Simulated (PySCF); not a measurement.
# Finite-field polarisability of B+ (boron, charge +1)

[He] 2s2, closed-shell 1S. Calculation: PySCF 2.14, in dyall-acv3z; no relativity, point nucleus. Frozen: 1s2. Energy changes in a uniform field (μhartree):

```tsv
axis	F (au)	HF	MP2	CCSD	CCSD(T)
x	0.0042	-100.366	-94.399	-84.985	-84.985
x	0.0084	-401.516	-377.660	-340.027	-340.027
```

Derive α along x at CCSD(T) from the two fields.

With ΔE = −αF²/2 − γF⁴/24, α = −(16 ΔE(F) − ΔE(2F))/(6F²) = 9.635 bohr³.

And the mean polarisability at each level?

HF 11.38, MP2 10.70, CCSD 9.635, CCSD(T) 9.635 bohr³.
